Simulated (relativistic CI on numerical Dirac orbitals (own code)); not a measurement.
## Line list: Electric-dipole lines, Fm⁷¹⁺

These numbers are calculated, not measured: Dirac-Coulomb-Breit CI, orbitals from a KLI potential per configuration, model QED, unscaled Slater integrals (own radial code, finite nucleus).

Configuration list (outside the closed core [Ar]): 3d10 4s, 3d10 4p, 3d10 4d, 3d10 4f, 3d10 5s, 3d10 5p, 3d10 5d, 3d10 5f, 3d10 5g, 3d9 4p2, 3d9 4s2, 3d8 4s 4p2, 3d10 6s, 3d9 4p 4d, 3d10 6p, 3d10 6d. Levels of other configurations are missing.

```tsv
λ vac (Å)	Lower	Upper	A (s⁻¹)	log gf	S velocity/length
5.7883	3d10 4p 2P°_3/2 [3]	3d10 5d 2D_5/2 [12]	3.51e+13	0.02	0.99
6.1591	3d10 4d 2D_3/2 [4]	3d10 5f 2F°_5/2 [13]	6.57e+13	0.35	0.99
6.4249	3d10 4d 2D_5/2 [5]	3d10 5f 2F°_7/2 [14]	7.13e+13	0.55	0.99
7.1145	3d10 4f 2F°_5/2 [6]	3d10 5g 2G_7/2 [15]	1.23e+14	0.87	0.99
7.2110	3d10 4f 2F°_7/2 [7]	3d10 5g 2G_9/2 [16]	1.25e+14	0.99	0.99
16.309	3d9 4p2 2D_5/2 [20]	3d9 4p 4d 2D°_5/2 [41]	1.25e+13	0.47	1.00
16.402	3d9 4p2 2D_5/2 [20]	3d9 4p 4d 2F°_7/2 [40]	1.21e+13	0.59	1.01
16.416	3d9 4p2 2D_3/2 [25]	3d9 4p 4d 2F°_5/2 [69]	1.23e+13	0.47	1.01
16.501	3d10 4p 2P°_1/2 [2]	3d10 4d 2D_3/2 [4]	9.22e+12	0.18	1.01
16.519	3d9 4p2 2G_9/2 [29]	3d9 4p 4d 2H°_11/2 [86]	9.94e+12	0.69	0.97
18.188	3d10 4s 2S_1/2 [1]	3d10 4p 2P°_3/2 [3]	7.34e+12	0.16	1.00
34.398	3d10 5p 2P°_1/2 [9]	3d10 5d 2D_3/2 [11]	2.89e+12	0.31	1.01
36.316	3d10 4p 2P°_3/2 [3]	3d10 4d 2D_5/2 [5]	1.16e+12	0.14	1.02
37.845	3d10 5s 2S_1/2 [8]	3d10 5p 2P°_3/2 [10]	2.19e+12	0.27	1.01
44.262	3d10 4d 2D_5/2 [5]	3d10 4f 2F°_7/2 [7]	4.73e+11	0.05	1.03
61.866	3d10 6p 2P°_1/2 [21]	3d10 6d 2D_3/2 [23]	1.11e+12	0.41	1.01
68.132	3d10 6s 2S_1/2 [19]	3d10 6p 2P°_3/2 [22]	8.23e+11	0.36	1.02
74.555	3d10 5p 2P°_3/2 [10]	3d10 5d 2D_5/2 [12]	3.79e+11	0.28	1.01
76.789	3d10 5d 2D_3/2 [11]	3d10 5f 2F°_5/2 [13]	2.98e+11	0.20	1.00
95.996	3d10 5d 2D_5/2 [12]	3d10 5f 2F°_7/2 [14]	1.65e+11	0.26	1.00
```

Terms are leading LS components. Brackets give the number of a level in order of energy, since labels repeat. The list gives strong lines, with weight on those to low levels, among the lowest 147 of 358 levels, so that lines to higher ones, which can be the strongest, are missing. Levels whose partners in the same complex of configurations lie outside the list can be far off, and so can their lines. Rates are taken at the computed energies, electric ones in the length gauge. A velocity-to-length ratio far from 1 marks an uncertain rate.

At this charge energies of transitions that change n are usually good to better than 1 %, and those within a shell (Δn = 0) to a few per cent.

LS names give the leading component of a level, which can be under half, so a name can repeat, a term be missing and a line seem to break the LS rules.

The calculation behind this took 1.2 s of wall time on one thread (processor not recorded).
